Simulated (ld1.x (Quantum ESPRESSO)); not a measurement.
Pseudopotential generation for C (Z = 6): PAW, PBEsol, scalar-relativistic.

ld1.x (Quantum ESPRESSO) 7.5 was run on this input:

```
&input
   title='C', zed=6., rel=1, dft='PBESOL', iswitch=3,
   config='[He] 2s2 2p2',
   nld=2, rlderiv=3.30, eminld=-3.0, emaxld=5.0, deld=0.02
 /
 &inputp
   pseudotype=3, lpaw=.true., tm=.true., lloc=-2, rcloc=2.85,
   nlcc=.true., new_core_ps=.true., rcore=0.70,
   which_augfun='BG', rmatch_augfun=0.55,
   file_pseudopw='C.UPF', file_wfcaegen='ae.wfc', file_wfcncgen='nc.wfc', file_beta='beta', file_chi='chi', file_wfcusgen='us.wfc'
 /
4
2S  1  0   2.00   0.00  0.75  0.85  0.0
2S  1  0   0.00   0.10  0.75  0.85  0.0
2P  2  1   2.00   0.00  2.85  3.05  0.0
2P  2  1   0.00   4.80  2.85  3.05  0.0
 &test
   configts(1)='2s2 2p2'
 /
```

Command:

```bash
ld1.x < C.in > C.out
```

Output (shortened: banner, matrices, multipoles, cross overlaps and the repeated all-electron block are left out):

```
[... start of the log left out ...]
     WARNING: using Bloechl style augmentation functions is not a good idea, as analytical overlap are not implemented in pwscf: use BESSEL or GAUSS instead.
     [... 1 repeated lines left out ...]
     WARNING: using Bloechl style augmentation functions is not a good idea, as analytical overlap are not implemented in pwscf: use BESSEL or GAUSS instead.
     Gaussians generated with zeta:    91.115702

     Estimated PAW energy =  -17.407844 Ryd

     ------------------- End of pseudopotential generation -------------------

     Computing logarithmic derivative in   3.28547

       Warning: n=1, l=0 expected 0 nodes, found 1
       Setting wfc to zero for this iteration
       (This warning will only be printed once per wavefunction)

       Zero norm: self consistency problem; state:  1 (l=  0, j=0.0)
       Zero norm: self consistency problem; state:  1 (l=  0, j=0.0)

       Warning: n=2, l=1 expected 0 nodes, found 1
       Setting wfc to zero for this iteration
       (This warning will only be printed once per wavefunction)

       Zero norm: self consistency problem; state:  2 (l=  1, j=0.0)
       Zero norm: self consistency problem; state:  1 (l=  0, j=0.0)
       Zero norm: self consistency problem; state:  2 (l=  1, j=0.0)
       Zero norm: self consistency problem; state:  1 (l=  0, j=0.0)
       Zero norm: self consistency problem; state:  2 (l=  1, j=0.0)

 %%%%%%%%%%%%%%%%%%%%%%%%%%%%%%%%%%%%%%%%%%%%%%%%%%%%%%%%%%%%%%%%%%%%%%%%%%%%%%
     Error in routine run_pseudo (1):
     Errors in PS-KS equation
 %%%%%%%%%%%%%%%%%%%%%%%%%%%%%%%%%%%%%%%%%%%%%%%%%%%%%%%%%%%%%%%%%%%%%%%%%%%%%%

     stopping ...
```

The run stopped because the pseudo-atom solver did not find the valence states with the expected number of nodes, which is the usual sign of a ghost state.

The run took about 0.36 s on one core of a shared server CPU.
